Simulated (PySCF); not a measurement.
**How the electrostatic solvation energy scales with the dielectric constant**

System: C3H10OSi (SMILES CO[SiH](C)C), singlet, geometry from GFN2-xTB. Level: M062X/6-31G run with PySCF. Sums are taken with unrounded values, so a last digit can differ.

IEF-PCM at a fixed geometry gives E(solvent) - E(gas) = -3.77 kcal/mol in dimethylsulfoxide (ε = 46.826). Other solvents: acetonitrile (ε = 35.688), tetrahydrofuran (ε = 7.4257), chloroform (ε = 4.7113).

Q: Estimate the other solvents by scaling with f(ε) = (ε - 1)/(2ε + 1) (Onsager, for a dipole).

A: f = 0.4842 for dimethylsulfoxide; each estimate is -3.77 × f(ε)/0.4842.
| solvent | f(ε) | estimate (kcal/mol) | IEF-PCM run (kcal/mol) |
|---|---|---|---|
| acetonitrile | 0.4793 | -3.73 | -3.72 |
| tetrahydrofuran | 0.4054 | -3.16 | -3.05 |
| chloroform | 0.3561 | -2.77 | -2.63 |
The scaling leaves out higher multipoles, the cavity's shape and the solute's polarisation. Cavity and dispersion terms are in neither column.
